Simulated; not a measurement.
The same redistribution along the group F, Cl, Br.

Isolated molecules relaxed with PBE0-D4/def2-TZVP; ΔE leaves out vibrations. CCSD(T)/CBS adds triple-zeta CCSD(T) − MP2 to the extrapolated MP2 energy (def2 sets, frozen cores). This one scheme is used for every species. For Br outer-core shells are correlated without core-valence functions, which leaves a few kJ/mol of doubt a bond. Scalar relativity is left out up to krypton. Each species was taken in one conformer, which may not be the lowest.

Order these by ΔE at CCSD(T)/CBS, lowest first. (An estimate is asked.)
A. `COBCl` + `C[Si]N` → `CBOC` + `N[Si]Cl`
B. `COBBr` + `C[Si]N` → `CBOC` + `N[Si]Br`
C. `COBF` + `C[Si]N` → `CBOC` + `N[Si]F`

B (-66.5 kJ/mol), A (-58.2 kJ/mol), C (-39.5 kJ/mol).

Largest T1 diagnostic: 0.014, for `N[Si]F`.

Wall times of runs on species here: PBE0-D4/def2-TZVP vibrational analysis (8 runs), 21 s to 2.5 min each. They ran on 2 to 4 threads of Arm Neoverse V1 (where recorded). Some shared hosts; development build.
